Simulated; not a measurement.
Consider the ligand exchange at the Si–O bond: `FCO[SiH3]` + `[NH2][Al]([NH2])[F]` → `[NH2][Al]([F])[NH][SiH3]` + `OCF`.

Computed with an electronic-structure code on PBE0-D4/def2-TZVP structures; ΔE is electronic, products minus reactants. CBS: MP2 limit from def2 TZ/QZ plus the TZ coupled-cluster correction, frozen cores. This one scheme is used for every species. Functionals use def2-TZVPP. B3LYP here is the variant with VWN-RPA as its local correlation; programs differ in this. One conformer a species, not always the lowest.

```json
{"level": "PBE-D4", "ΔE (eV)": "0.19"}
{"level": "r2SCAN-D4", "ΔE (eV)": "0.24"}
{"level": "B3LYP-D4", "ΔE (eV)": "0.26"}
{"level": "ωB97M-V", "ΔE (eV)": "0.25"}
{"level": "B2PLYP", "ΔE (eV)": "0.28"}
{"level": "PBE", "ΔE (eV)": "0.21"}
{"level": "r2SCAN", "ΔE (eV)": "0.25"}
{"level": "SCS-MP2/def2-TZVPP", "ΔE (eV)": "0.26"}
```

Question: What does CCSD(T)/CBS give? (An estimate is asked.)

Answer: Computed: +0.25 eV. The listed levels differ from it by -0.06, -0.01, 0.01, 0.00, 0.03, -0.04, 0.00, 0.01 eV.

Largest T1 diagnostic among the species: 0.012.

In def2-TZVPP, CCSD(T) changes the Hartree–Fock value by −0.10 eV (the triples alone add −0.02 eV) and MP2 changes it by −0.09 eV.

CCSD(T)/CBS has its own doubt, a few kJ/mol and more with outer-core shells, so smaller differences from it don't rank the levels.

Wall times of runs on species here (6 to 11 atoms): PBE-D4/def2-TZVPP single point (4 runs), 0.85 to 6.5 s each on 2 to 4 threads; PBE0-D4/def2-TZVP vibrational analysis (3 runs), 24 s to 2.6 min each on 2 threads. They ran on Arm Neoverse V1 or Arm Neoverse V2 (where recorded). Some hosts were shared with other jobs. The program was a development build.
